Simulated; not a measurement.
Results of a calculation; reference values are marked as such.
Isoelectronic series with 8 electrons, all held in the configuration [He] 2s2 2p4, which need not be the ground one along the series. Level of theory: Dirac Kohn-Sham, PBE, spin-unpolarised, spherical densities, point nucleus; open shells fill j = l - 1/2 first (a radial shooting solver on a logarithmic mesh with Libxc functionals). Total energies (hartree) and mean radii <r> (bohr):

Tm61+: E (hartree) -8495.4414; 2p3/2 0.07482; 2p1/2 0.06792; 2s1/2 0.08205
Ir69+: E (hartree) -10836.0801; 2p3/2 0.06629; 2p1/2 0.05847; 2s1/2 0.07117
At77+: E (hartree) -13561.5251; 2p3/2 0.05938; 2p1/2 0.05060; 2s1/2 0.06212
Np85+: E (hartree) -16736.4550; 2p3/2 0.05368; 2p1/2 0.04384; 2s1/2 0.05439
Md93+: E (hartree) -20457.0005; 2p3/2 0.04887; 2p1/2 0.03787; 2s1/2 0.04759
Mt101+: E (hartree) -24876.5453; 2p3/2 0.04476; 2p1/2 0.03245; 2s1/2 0.04145
Ts109+: E (hartree) -30268.4204; 2p3/2 0.04121; 2p1/2 0.02732; 2s1/2 0.03571

Time and hardware: 7 timed runs behind this needed 0.04 to 0.05 s of wall time each (median 0.04 s), on one thread (processor not recorded).
